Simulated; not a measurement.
Q: Coulomb parameter of the 4f shell of the ytterbium ion Yb2+ in the model configuration [Xe] 4f13 5d1, as a second difference U = [E(n + 1) + E(n - 1) - 2 E(n)] / (1)^2 with all orbitals relaxed. "Bare": the charge of the atom changes with n. "Screened": the 5d shell takes up the change at fixed total charge, which measures U(4f,4f) + U(5d,5d) - 2 U(4f,5d). All-electron calculation, Dirac Kohn-Sham, PBEsol, spin-unpolarised, spherical densities, finite nucleus; open shells are shared between the two j in proportion to 2j + 1; Fermi nuclear charge, rms radius 5.3108 fm. Program: a radial shooting solver on a logarithmic mesh with Libxc functionals. Estimate both.

A: U(bare) = 17.750 eV, U(screened by 5d) = 5.235 eV.

Timing: 5 timed runs behind this took 0.18 to 0.22 s of wall time each (median 0.19 s), on one thread (processor not recorded).
